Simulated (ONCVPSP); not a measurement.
## Pseudopotentials across the periodic table

Generated with ld1.x 7.5 (TM, RRKJ, ultrasoft, PAW), atompaw 4.2 or ONCVPSP 4.0.1. The cutoff is in Ry: for ld1.x and atompaw files where the sum of valence levels is converged to 10 mRy in a Bessel basis, for ONCV files where the hardest occupied wave has 1 mHa per electron of residual kinetic energy. The error is the largest all-electron minus pseudo excitation energy over each file’s own four to seven test configurations (ionisations up to +4, promotions, holes and added fractions of an electron), all of which were solved. The labels leave out finer settings (local radius, basis sizes, second energies), which also bear on the numbers. Spin-polarised tests are not counted. The rows are a selection from randomly drawn settings: files with unsolved tests, undetermined cutoffs or missed reference levels are left out.

A true bound ghost makes a file unfit for plane-wave use even where its test errors are small: the radial tests pick states by their node count and pass the ghost by.

```tsv
element	potential	cutoff (Ry)	largest error (meV)	bound ghosts
Ar	ONCV, Wu-Cohen, scalar-relativistic, rc 1.25/1.15/1.25 (spd), local smoothed, core correction yes, reference 3s2 3p5.5, qcut 6/6.6/8.7, projectors 2/2/2	35	-4.1	none
Zn	ONCV, PBE, fully relativistic, rc 1.00/1.45/1.25 (spd), local smoothed, core correction yes, reference 3s2 3p6 3d10 4s1 4p1, qcut 15/11.3/13.5, projectors 2/2/2	140	+34	none
Sr	ONCV, LDA (Perdew-Wang 92), non-relativistic, rc 2.05/2.75/2.55 (spd), local smoothed, core correction yes, reference 4s2 4p6 5s1.75 5p0.25, qcut 4.7/5.6/4.1, projectors 2/3/2	18	-1.3	none
Tc	ONCV, PBEsol, scalar-relativistic, rc 1.85/1.70/1.60 (spd), local smoothed, core correction yes, reference 4s2 4p6 4d5 5s1, qcut 8.5/7.8/7, projectors 3/3/2	48	-3.3	none
Sn	ONCV, PBEsol, scalar-relativistic, rc 1.95/2.10/1.00 (spd), local smoothed, core correction yes, reference 4d10 5s2 5p0.5, qcut 3.2/3.9/10.1, projectors 2/3/2	95	-7.0	s, p
Sn	ONCV, PBEsol, scalar-relativistic, rc 1.60/1.75/1.40 (spd), local smoothed, core correction no, reference 4s2 4p6 4d10 5s2 5p2, qcut 7.5/9.9/9.6, projectors 3/2/2	75	-14	none
Te	ONCV, LDA (Perdew-Wang 92), scalar-relativistic, rc 1.52/1.58/0.98 (spd), local smoothed, core correction yes, reference 4s2 4p6 4d10 5s2 5p4, qcut 9.5/12/12.7, projectors 2/2/1	111	-25	none
Md	ONCV, PBE, fully relativistic, rc 1.70/2.05/1.80/1.15 (spdf), local smoothed, core correction yes, reference 5f13 6s2 6p6 7s2, qcut 5.9/5.6/5.3/14.7, projectors 2/2/2/1	166	+11	s, p3/2, d5/2, p1/2, d3/2
```

Q: Fill in the row for Ge: ONCV, LDA (Perdew-Wang 92), scalar-relativistic, rc 1.70/1.70 (sp), local smoothed, core correction yes, reference 4s2 4p1, qcut 3/4.9, projectors 2/1.

A: cutoff 92 Ry, largest error -196 meV, bound ghosts: none.

Q: Fill in the row for Hf: ONCV, PBE, non-relativistic, rc 3.05/1.75/2.35 (spd), local smoothed, core correction yes, reference 5p6 5d2 6s2, qcut 1.9/9.2/5.9, projectors 2/2/3.

A: cutoff 57 Ry, largest error -25 meV, bound ghosts: s.

Cost: 10 timed runs behind this needed 2.8 to 10 s of wall time each (median 5.8 s), on one thread (processor not recorded).
